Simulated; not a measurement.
Correlation energies from several functionals, in hartree. Species: Cu+ [Ar] 3d10; P4+ [Ne] 3s1; Mg2+ [Ne]; Si4+ [Ne]; H 1s1. Calculated with a radial shooting solver on a logarithmic mesh with Libxc functionals: non-relativistic Kohn-Sham, PBE, spin-polarised, spherical densities, point nucleus. Every spin shell is full or empty, so the densities are truly spherical. Functionals are evaluated on that one density, not self-consistently.

functional      Cu+       P4+      Mg2+      Si4+           H
PW92        -2.5138  -0.93642  -0.81757  -0.87683   -0.021956
PZ          -2.5092  -0.93355  -0.81459  -0.87417   -0.022096
Wigner      -1.4921  -0.55047  -0.52803  -0.53533           0
P86         -1.5020  -0.46394  -0.41787  -0.44425  -0.0023858
PW91        -1.4399  -0.45515  -0.41169  -0.43356  -0.0063223
OP (B88)    -1.3063  -0.45209  -0.41217  -0.43401           0
revTPSS     -1.3502  -0.41771  -0.38676  -0.40204           0
B95         -1.5851  -0.49680  -0.43463  -0.46968           0
Tao-Mo      -1.2637  -0.36944  -0.33765  -0.35367           0

Time and hardware: 5 timed runs behind this took 0.06 to 0.19 s of wall time each (median 0.11 s), on one thread (processor not recorded).
